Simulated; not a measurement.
The numbers below are computed, except where a source is named.
Species: the silver ion Ag12+. Configuration: [Ar] 3d10 4s2 4p5 (the NIST ground configuration).

Code: a radial shooting solver on a logarithmic mesh with Libxc functionals. Model: scalar-relativistic Kohn-Sham, r2SCAN, spin-polarised, spherical densities, finite nucleus; open shells are filled with parallel spins first (spin-orbit coupling, left out, can overturn this in heavy ions); meta-GGA in the generalised Kohn-Sham scheme; Fermi nuclear charge, rms radius 4.5454 fm.

Energy parts (hartree):
part                        energy
total                  -5269.78083
kinetic                 5477.24913
electron-nucleus      -12394.43424
Hartree                 1787.87895
exchange-correlation    -140.47468

Orbitals (lengths in bohr, moments of r in powers of bohr):
1s up: occ. 1; eigenvalue (hartree) -942.4618; <r^4> 4.461e-06; <r> 0.03112; <r^2> 0.001309
1s down: occ. 1; eigenvalue (hartree) -942.4443; <r^4> 4.461e-06; <r> 0.03112; <r^2> 0.001309
2s up: occ. 1; eigenvalue (hartree) -147.6350; <r^4> 0.0007901; <r> 0.1348; <r^2> 0.02143
2s down: occ. 1; eigenvalue (hartree) -147.6311; <r^4> 0.0007900; <r> 0.1348; <r^2> 0.02143
2p up: occ. 3; eigenvalue (hartree) -133.3469; <r^4> 0.0005674; <r> 0.1176; <r^2> 0.01690
2p down: occ. 3; eigenvalue (hartree) -133.3342; <r^4> 0.0005674; <r> 0.1176; <r^2> 0.01690
3s up: occ. 1; eigenvalue (hartree) -34.97184; <r^4> 0.03591; <r> 0.3661; <r^2> 0.1533
3s down: occ. 1; eigenvalue (hartree) -34.95992; <r^4> 0.03586; <r> 0.3661; <r^2> 0.1532
3p up: occ. 3; eigenvalue (hartree) -30.23521; <r^4> 0.03826; <r> 0.3650; <r^2> 0.1546
3p down: occ. 3; eigenvalue (hartree) -30.21958; <r^4> 0.03817; <r> 0.3649; <r^2> 0.1545
3d up: occ. 5; eigenvalue (hartree) -22.81588; <r^4> 0.03589; <r> 0.3424; <r^2> 0.1393
3d down: occ. 5; eigenvalue (hartree) -22.79868; <r^4> 0.03574; <r> 0.3422; <r^2> 0.1391
4s up: occ. 1; eigenvalue (hartree) -12.14378; <r^4> 0.8850; <r> 0.8398; <r^2> 0.7908
4s down: occ. 1; eigenvalue (hartree) -12.05505; <r^4> 0.8898; <r> 0.8406; <r^2> 0.7925
4p up: occ. 3; eigenvalue (hartree) -10.59719; <r^4> 1.098; <r> 0.8809; <r^2> 0.8747
4p down: occ. 2; eigenvalue (hartree) -10.51078; <r^4> 1.106; <r> 0.8820; <r^2> 0.8770

The highest occupied level is 4p down at -286.01 eV. For comparison, the ionisation energy in NIST's Atomic Spectra Database is 294 eV (theoretical). In exact Kohn-Sham theory the highest level is minus the ionisation energy, but local and semilocal functionals leave it too shallow, through self-interaction and a potential that decays too fast; potentials with the right tail come closer. The density falls to 0.001 e/bohr^3 at r = 2.00 bohr. The spin density at the nucleus is 0.719 e/bohr^3 (1s -1.539, 2s 0.615, 3s 1.114, 4s 0.528). The electron density at the nucleus is 1.494e+05 e/bohr^3 (large components only).

The run behind this took 0.15 s of wall time on one thread (processor not recorded).
